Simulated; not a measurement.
## Abstraction of H: H2O + SnHF2 → OH + SnH2F2

Species: H2O `O`, singlet; SnHF2 `[F][SnH][F]`, doublet; OH, doublet; SnH2F2 `[F][SnH2][F]`, singlet. A radical takes H: the energy is the difference in strength between the O–H bond broken and the Sn–H bond made.

Shapes, held fixed at every level: PBE0-D4/def2-TZVP. Programs: an electronic-structure code. The zero-point and thermal change to 298 K, harmonic and unscaled (PBE0-D4/def2-TZVP), is -12.8 kJ/mol.

```
                level                   kind  ΔH(298 K) (kJ/mol)  less CCSD(T)/def2-TZVPP core time (sum over the molecules)
 r2SCAN-D4/def2-TZVPP               meta-GGA              +188.2                    +15.1                               16 s
   PBE0-D4/def2-TZVPP          global hybrid              +185.6                    +12.5                               10 s
r2SCAN0-D4/def2-TZVPP          global hybrid              +173.8                     +0.7                               18 s
    B2PLYP/def2-TZVPP          double hybrid              +186.7                    +13.6                               19 s
         MP2/def2-SVP    perturbation theory              +177.2                     +4.1                                  –
     CCSD(T)/def2-SVP  coupled cluster or CI              +156.0                    -17.1                               14 s
        CCSD/def2-SVP  coupled cluster or CI              +151.9                    -21.2                                  –
   CCSD(T)/def2-TZVPP  coupled cluster or CI              +173.1                      0.0                               22 s
```

The highest level, CCSD(T)/def2-TZVPP, gives ΔH(298 K) = +173.1 kJ/mol; the levels span +151.9 to +188.2. The column of differences is taken from that level and isn't an error. No measured value is set beside it here. Open shells run unrestricted unless RO is named. For atoms past krypton def2 sets carry core potentials with scalar relativity. Correlated rows may include outer-core shells of Sn, which these sets cover unevenly. Core time is wall time times threads, on shared x86 and Arm servers, and rough.

Time and hardware: 28 timed runs behind this (inputs of 2 to 5 atoms) took 0.15 to 43 s of wall time each (median 1 s), on 2 threads of AMD EPYC 7R13 (where recorded), plus one NVIDIA H100 GPU for one of the runs. Of these: CCSD(T)/def2-SVP single point (4 runs), 0.15 to 5.5 s each on 2 threads; r2SCAN0-D4/def2-TZVPP single point (4 runs), 0.4 to 6 s each on 2 threads; r2SCAN-D4/def2-TZVPP single point (4 runs), 0.45 to 4.8 s each on 2 threads; PBE0-D4/def2-TZVP vibrational analysis (4 runs), 0.8 to 43 s each on 2 threads. This isn't a like-for-like benchmark. Some hosts and some GPUs were shared, so the times are rough. The program was a development build.
